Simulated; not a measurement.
Start from `CC[O][SbH][SiH3]` and change one atom or group to get `CC[O][AlH2]`.

PBE0-D4/def2-TZVP geometries, multiplicity 1. Each molecule was computed in one conformer, which needn't be the lowest.

Elements past krypton have def2 core potentials.

```csv
property,`CC[O][SbH][SiH3]`
HOMO energy (ωB97M-V/def2-TZVPP) / eV,-8.88
HOMO energy (B3LYP/def2-TZVPP) / eV,-6.63
size of the dipole moment (ωB97M-V/def2-TZVPP) / D,1.03
HOMO energy (PBE0/def2-TZVPP) / eV,-6.82
HOMO–LUMO gap (B3LYP/def2-TZVPP) / eV,5.20
HOMO–LUMO gap (PBE0/def2-TZVPP) / eV,5.58
```

Problem. What does the change do to each property? (Estimate.)

Solution. Computed: 
| property | `CC[O][AlH2]` | shift |
| --- | --- | --- |
| HOMO energy (ωB97M-V/def2-TZVPP) / eV | -10.35 | -1.47 |
| HOMO energy (B3LYP/def2-TZVPP) / eV | -7.82 | -1.19 |
| size of the dipole moment (ωB97M-V/def2-TZVPP) / D | 0.94 | -0.09 |
| HOMO energy (PBE0/def2-TZVPP) / eV | -8.02 | -1.20 |
| HOMO–LUMO gap (B3LYP/def2-TZVPP) / eV | 6.64 | 1.44 |
| HOMO–LUMO gap (PBE0/def2-TZVPP) / eV | 7.06 | 1.48 |

With PBE0 the HOMO falls by 1.20 eV and the LUMO rises by 0.27 eV, so the gap widens by about 1.47 eV. PBE moves the HOMO by -0.92 eV and ωB97M-V by -1.47 eV. Dipoles are sizes alone; their direction can turn.

B3LYP here is the variant with VWN-RPA as its local correlation; programs differ in this.

Spin–orbit coupling is left out; it splits and shifts lone-pair levels of the heavy atoms by tenths of an eV.

Positive LUMOs are unbound, so they and the gaps depend on the basis.

Wall times of runs on species here (11 to 14 atoms): PBE0-D4/def2-TZVPP single point (2 runs), 2.6 to 3.9 s each on 2 threads, plus one NVIDIA H100 GPU for one of the runs; PBE0-D4/def2-TZVP vibrational analysis, 3.3 min on 2 threads. The processor was AMD EPYC 7R13 (where recorded). Some hosts and some GPUs were shared with other jobs. The program was a development build.
